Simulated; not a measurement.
Relaxations of different proposals for one formula. VF5. Multiplicity 1 throughout.

Level of theory: B3LYP (VWN5)-D3(BJ)/def2-TZVP, restricted.

```
                  start                                                                                                                first stationary point                   final structure  point group  ΔE (kcal/mol)
-  --------------------  ------------------------------------------------------------------------------------------------------------------------------------  --------------------------------  -----------  -------------
A      square pyramidal                                first-order saddle (C4v; square pyramidal; against the end: sorted bond angles differing by up to 31°)  same bonds, trigonal bipyramidal          D3h            0.0
B     pentagonal planar  saddle of order 2 (D5h; pentagonal planar; against the end: F–V 1.80 against 1.71/1.75 Å; sorted bond angles differing by up to 54°)  same bonds, trigonal bipyramidal          D3h            0.0
C  trigonal bipyramidal                                                                                                                               minimum  same bonds, trigonal bipyramidal          D3h            0.0
```

A symmetric start tends to keep its symmetry and may stop on a saddle point; such points were followed down their imaginary modes. ΔE is the electronic energy of the final structure above the lowest one found. Bonds are judged by distance (1.2 times the sum of covalent radii, 1.32 for bridging hydrogen, 1.5 where pieces are held stiffly; atoms across a flat four-ring of two O, N, S or halogen bridges, and doubly bridged s-block atoms, are not joined). These are local relaxations, not a global search.
